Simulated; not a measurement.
`FCOC(F)(F)F` + `OB[SiH3]` → `FCOB[SiH3]` + `OC(F)(F)F`  (substitution at a C–O bond)

Calculated with an electronic-structure code (gas phase, PBE0-D4/def2-TZVP geometries, no zero-point term in ΔE). CCSD(T)/CBS adds triple-zeta CCSD(T) − MP2 to the extrapolated MP2 energy (def2 sets, frozen cores). One conformer a species, not always the lowest.

| species | CCSD(T)/CBS(def2) energy (Eh) |
| --- | --- |
| `FCOC(F)(F)F` | -551.64457 |
| `OB[SiH3]` | -392.07510 |
| `FCOB[SiH3]` | -530.50561 |
| `OC(F)(F)F` | -413.21409 |

Task: Work out ΔE.

Result: ΔE = (-530.50561) + (-413.21409) − (-551.64457) − (-392.07510) = -0.00003 Eh = 0.00 eV.

Largest T1 diagnostic among the species: 0.014.

Leaving LDA and LC-ωPBE aside and taking each functional with its dispersion term where it has one, the values, not all of them listed here, spread over 0.03 eV, from BHLYP-D4 to B97M-V.

Wall-clock times of runs on species here: PBE0-D4/def2-TZVP vibrational analysis (4 runs), 57 s to 2.7 min each. They ran on 2 to 4 threads of Arm Neoverse V1 or virtual AMD Turin (where recorded). Some shared hosts; development build.
